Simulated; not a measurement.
The numbers below are computed, except where a source is named.
All-electron atom: Ir4+ in [Xe] 4f14 5d5 (the NIST ground configuration).

Code: a radial shooting solver on a logarithmic mesh with Libxc functionals. Model: scalar-relativistic Kohn-Sham, PBEsol, spin-unpolarised, spherical densities, finite nucleus; Fermi nuclear charge, rms radius 5.4032 fm.

Energy parts (eV):
total: -484779.74
kinetic: 538683.25
electron-nucleus: -1199430.83
Hartree: 185205.59
exchange-correlation: -9237.75

Orbitals (lengths in bohr, moments of r in powers of bohr):
\begin{tabular}{lrrr}
orbital & occ. & eigenvalue (eV) & <1/r> \\ \hline
1s & 2 & -76120.80 & 92.12 \\
2s & 2 & -13356.77 & 21.58 \\
2p & 6 & -11615.05 & 19.36 \\
3s & 2 & -3160.248 & 7.999 \\
3p & 6 & -2650.702 & 7.336 \\
3d & 10 & -2088.548 & 6.917 \\
4s & 2 & -711.0777 & 3.418 \\
4p & 6 & -543.8652 & 3.095 \\
4d & 10 & -338.2309 & 2.766 \\
4f & 14 & -109.5710 & 2.319 \\
5s & 2 & -144.7342 & 1.386 \\
5p & 6 & -100.9056 & 1.184 \\
5d & 5 & -50.4890 & 0.8718 \\
5f & 0 & -17.8266 & 0.3871 \\
6s & 0 & -42.0833 & 0.5696 \\
6p & 0 & -31.8992 & 0.4764 \\
\end{tabular}

The highest occupied level is 5d at -50.489 eV. For comparison, the ionisation energy in NIST's Atomic Spectra Database is 57 eV (theoretical). In exact Kohn-Sham theory the highest level is minus the ionisation energy, but local and semilocal functionals leave it too shallow, through self-interaction and a potential that decays too fast; potentials with the right tail come closer.

Beside tabulated values, note that spin-unpolarised runs miss the spin-polarisation part of the exchange energy of open shells.

The calculation behind this needed 0.14 s of wall time on one thread (processor not recorded).
